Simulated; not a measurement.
Question: Isoelectronic series with 14 electrons, each ion in its NIST ground configuration. Method: scalar-relativistic Kohn-Sham, r2SCAN, spin-unpolarised, spherical densities, finite nucleus; meta-GGA in the generalised Kohn-Sham scheme; Fermi nuclear charge, rms radius of each element as measured or else 0.836 A^(1/3) + 0.57 fm; computed with a radial shooting solver on a logarithmic mesh with Libxc functionals. Total energies (hartree) and orbital eigenvalues (hartree):

| ion | configuration | E (hartree) | 3p | 3s |
|---|---|---|---|---|
| Si | [Ne] 3s2 3p2 | -289.94208 | -0.15088 | -0.41082 |
| Zn16+ | [Ne] 3s2 3p2 | -1665.23731 | -20.34075 | -22.14997 |
| Sr24+ | [Ne] 3s2 3p2 | -2800.89221 | -41.41843 | -44.24434 |
| Pd32+ | [Ne] 3s2 3p2 | -4249.23070 | -69.90555 | -74.11119 |
| Xe40+ | [Ne] 3s2 3p2 | -6025.60789 | -105.9708 | -112.1513 |
| Sm48+ | [Ne] 3s2 3p2 | -8150.1554 | -149.8324 | -158.9101 |
| Yb56+ | [Ne] 3s2 3p2 | -10649.1321 | -201.7585 | -215.1179 |
| Pt64+ | [Ne] 3s2 3p2 | -13556.9772 | -262.0708 | -281.7537 |
| Rn72+ | [Ne] 3s2 3p2 | -16918.9008 | -331.1498 | -360.1354 |

Estimate the row of Ti8+ ([Ne] 3s2 3p2).

Answer: E (hartree) -830.85249; 3p -6.56247; 3s -7.55524.

Cost: 10 timed runs behind this took 0.07 to 0.09 s of wall time each (median 0.07 s), on one thread (processor not recorded).
